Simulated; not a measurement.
Values are calculated unless marked as measured or tabulated.
All-electron atom: Fr62+ in [Ar] 3d7.

Code: a radial shooting solver on a logarithmic mesh with Libxc functionals. Model: Dirac Kohn-Sham, PBE, spin-unpolarised, spherical densities, finite nucleus; open shells fill j = l - 1/2 first; Fermi nuclear charge, rms radius 5.6951 fm.

Energy parts (Ry):
total: -41339.7696
kinetic: 50335.8940
electron-nucleus: -96913.3999
Hartree: 5785.7707
exchange-correlation: -548.0344

Orbitals (lengths in bohr, moments of r in powers of bohr; r(90%) holds 90 % of the orbital's charge):
[
 {"orbital": "1s1/2", "occ.": "2", "eigenvalue (Ry)": "-7741.245", "<1/r>": "111.3", "r(90%)": "0.0273"},
 {"orbital": "2s1/2", "occ.": "2", "eigenvalue (Ry)": "-1661.001", "<1/r>": "27.94", "r(90%)": "0.0964"},
 {"orbital": "2p1/2", "occ.": "2", "eigenvalue (Ry)": "-1613.060", "<1/r>": "27.88", "r(90%)": "0.0839"},
 {"orbital": "2p3/2", "occ.": "4", "eigenvalue (Ry)": "-1397.461", "<1/r>": "21.46", "r(90%)": "0.0963"},
 {"orbital": "3s1/2", "occ.": "2", "eigenvalue (Ry)": "-613.1240", "<1/r>": "10.59", "r(90%)": "0.227"},
 {"orbital": "3p1/2", "occ.": "2", "eigenvalue (Ry)": "-592.7138", "<1/r>": "10.50", "r(90%)": "0.218"},
 {"orbital": "3p3/2", "occ.": "4", "eigenvalue (Ry)": "-539.7205", "<1/r>": "8.803", "r(90%)": "0.239"},
 {"orbital": "3d3/2", "occ.": "4", "eigenvalue (Ry)": "-508.8814", "<1/r>": "8.674", "r(90%)": "0.212"},
 {"orbital": "3d5/2", "occ.": "3", "eigenvalue (Ry)": "-497.4530", "<1/r>": "8.311", "r(90%)": "0.218"}
]

The highest occupied level is 3d5/2 at -6768.2 eV. The density falls to 0.001 e/bohr^3 at r = 0.53 bohr. For comparison, the ionisation energy in NIST's Atomic Spectra Database is 6849 eV (theoretical). In exact Kohn-Sham theory the highest level is minus the ionisation energy, but local and semilocal functionals leave it too shallow, through self-interaction and a potential that decays too fast; potentials with the right tail come closer. The electron density at the nucleus is 4.056e+06 e/bohr^3.

Beside tabulated values, note that spin-unpolarised runs miss the spin-polarisation part of the exchange energy of open shells.

Run time: the run behind this took 0.07 s on one thread (processor not recorded).
